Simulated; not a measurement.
Gas-phase electronic energies from the program, PBE0-D4/def2-TZVP geometries. CBS: MP2 limit from def2 TZ/QZ plus the TZ coupled-cluster correction, frozen cores. This one scheme is used for every species. Functionals use def2-TZVPP. B3LYP here is the variant with VWN-RPA as its local correlation; programs differ in this. Each species was taken in one conformer, which may not be the lowest.

`OB[SiH3]` + `N=C1C[SiH2]1` → `[SiH3]/N=C1\C[SiH2]1` + `BO`  (cleavage of the Si–B bond)

| level | ΔE (kJ/mol) | difference from CCSD(T)/CBS |
| --- | --- | --- |
| PBE-D4 | -44.8 | 12.8 |
| PBE0-D4 | -48.6 | 9.0 |
| ωB97X-V | -53.8 | 3.8 |
| ωB97M-V | -58.5 | -0.9 |
| PBE | -41.0 | 16.6 |
| r2SCAN | -53.9 | 3.7 |
| B3LYP | -54.2 | 3.4 |
| MP2/def2-TZVPP | -67.9 | -10.3 |
| SCS-MP2/def2-TZVPP | -66.3 | -8.7 |
| HF/def2-QZVPP | -67.6 | -10.0 |
| CCSD(T)/CBS | -57.6 | 0 |

Largest T1 diagnostic among the species: 0.014.

The D4 term adds −6.0 kJ/mol with B3LYP and −3.5 kJ/mol with PBE0; it sums over pairs of atoms, weighted by their polarisabilities, and B3LYP, whose exchange is more repulsive, gets the larger term. From PBE to PBE0 (25 % exact exchange), in def2-TZVPP and without D4, ΔE moves by −4.1 kJ/mol.

CCSD(T)/CBS has its own doubt, a few kJ/mol and more with outer-core shells, so smaller differences from it don't rank the levels.

Wall-clock times of runs on species here (5 to 12 atoms): PBE-D4/def2-TZVPP single point (4 runs), 0.75 to 2.9 s each on 2 to 4 threads; PBE0-D4/def2-TZVP vibrational analysis (3 runs), 13 s to 2.1 min each on 2 threads. They ran on Arm Neoverse V1 or Intel Xeon Platinum 8375C (where recorded). Some hosts were shared, and the program was a development build.
